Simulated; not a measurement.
Reaction (substitution at a C–C bond): `OCC1=CB1` + `NBF` → `OCNBF` + `B1C=C1`

Gas-phase electronic energies from the program, PBE0-D4/def2-TZVP geometries. CBS: MP2 limit from def2 TZ/QZ plus the TZ coupled-cluster correction, frozen cores. This one scheme is used for every species. DFT in def2-TZVPP. One conformer a species, not always the lowest.

Q: Is it downhill or uphill in electronic energy at CCSD(T)/CBS, and by how much? (Best estimate.)

A: Computed: Uphill: ΔE = +34.2 kJ/mol.

Q: What do these levels give: PBE0-D4, PBE, HF/def2-TZVPP, MP2/def2-TZVPP, HF/CBS(def2), CCSD/CBS(def2)? (An estimate is asked.)

A: the program gave: PBE0-D4 38.5, PBE 38.7, HF/def2-TZVPP 29.6, MP2/def2-TZVPP 36.3, HF/CBS(def2) 29.6, CCSD/CBS(def2) 33.6 kJ/mol.

Largest T1 diagnostic among the species: 0.012.

In def2-TZVPP, CCSD(T) changes the Hartree–Fock value by +3.5 kJ/mol (the triples alone add +0.6 kJ/mol) and MP2 changes it by +6.7 kJ/mol.

Wall-clock times of runs on species here: CCSD(T)/def2-TZVPP single point (4 runs), 2.7 to 91 s each. They ran on 2 to 4 threads of Arm Neoverse V2 or Intel Xeon Platinum 8375C (where recorded). Some shared hosts; development build.
